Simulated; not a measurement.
Energy needed to pull apart CO2Si (SMILES O=C=[Si]=O), singlet, into free ground-state atoms, from the structure below (displaced at random from a GFN2-xTB minimum); no zero-point or spin–orbit terms; open-shell atoms are treated unrestricted, in their ground-state multiplicity.

O1  (1.028, -0.416, 1.768)
C2  (0.346, -0.576, 0.617)
Si3  (-0.091, 0.597, -0.731)
O4  (-1.269, 0.464, -1.626)
(Å)

Computed with an electronic-structure code (basis: def2-TZVPP); correlated methods freeze the cores.

```
      method  atomization energy (eV)
      PBE-D4                    18.12
   revPBE-D4                    17.40
   r2SCAN-D4                        ?
     PBE0-D4                    16.34
CAM-B3LYP-D4                    16.22
     wB97M-V                    16.43
          HF                        ?
         MP2                    17.22
        CCSD                    14.94
     CCSD(T)                    15.98
```

What does r2SCAN-D4 give? (An estimate is asked for; the value comes from the calculation.)

By the calculation: 16.89 eV, which is about 0.91 eV more than CCSD(T)/def2-TZVPP.

What does HF give? (An estimate is asked for; the value comes from the calculation.)

The calculation gives: 7.77 eV, which is about 8.21 eV less than CCSD(T)/def2-TZVPP.

In triple zeta the MP2 and coupled-cluster atomization energies are still short of their basis limit by a few kcal/mol a bond, whereas those of the functionals are nearly converged, so these differences are not deviations from converged CCSD(T).

The T1 diagnostic stays at or below 0.032. The T1 diagnostic is large here, which may signal multireference character or strong orbital relaxation, so CCSD(T) is less sure. The restricted Hartree–Fock reference is unstable towards an unrestricted one here.

For scale, one of the runs: CCSD(T)/def2-TZVPP forces, 135 basis functions (an equivalent command: `dft run in.yaml --threads 4`). Time: 41 s of wall clock on 4 CPU threads; the host was shared. Peak host memory: 1.3 GiB.
